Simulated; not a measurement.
The numbers below are computed, except where a source is named.
Task: The mean radii <r> (bohr) of the occupied orbitals of an atom or ion are listed with their occupations. Level of theory: scalar-relativistic Kohn-Sham, exchange-only LDA, spin-polarised, spherical densities, point nucleus (a radial shooting solver on a logarithmic mesh with Libxc functionals).

orbital  occ.      <r>
1s up       1  0.01409
1s down     1  0.01409
2s up       1  0.05921
2s down     1  0.05921
2p up       3  0.05487
2p down     3  0.05487
3s up       1   0.1527
3s down     1   0.1527
3p up       3   0.1564
3p down     3   0.1564
3d up       5   0.1421
3d down     5   0.1421
4s up       1   0.3307
4s down     1   0.3307
4p up       3   0.3550
4p down     3   0.3549
4d up       5   0.3677
4d down     5   0.3677
4f up       7   0.3634
4f down     7   0.3632
5s up       1   0.6663
5s down     1   0.6657
5p up       3   0.7299
5p down     3   0.7293
5d up       1   0.8049

Name the element and its charge. Open shells, if any, are filled with parallel spins first.

Result: Z = 90, thorium, charge +21: Th21+ in [Xe] 4f14 5d1. The 1s radius gives Z: for a bare nucleus <r> = (2 gamma + 1)/(2Z) with gamma = sqrt(1 - (Z/c)^2), 0.01393 bohr for Z = 90, and screening makes it slightly larger (0.01409 here). The occupations add up to 69, and the charge is Z minus that.

The run behind this took 0.3 s (wall time) on one thread (processor not recorded).
